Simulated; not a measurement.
Initial-state core-level shifts of neutral livermorium when its valence configuration changes from [Rn] 5f14 6d10 7s2 7p4. Method: scalar-relativistic Kohn-Sham, BLYP, spin-unpolarised, spherical densities, point nucleus; computed with a radial shooting solver on a logarithmic mesh with Libxc functionals. Shifts are changes of the shell-averaged eigenvalues in eV (positive: less bound).

valence             2s       3p       4s       4d
5f14 6d9 7p5    -4.980   -4.920   -4.874   -4.863
5f14 6d8 7p6    -9.997   -9.867   -9.769   -9.745
5f13 6d9 7p6   -20.604  -21.530  -20.965  -20.728
5f13 6d10 7p5  -15.503  -16.501  -15.993  -15.769

Run times: 5 timed runs behind this took 0.23 to 0.24 s of wall time each (median 0.23 s), on one thread (processor not recorded).
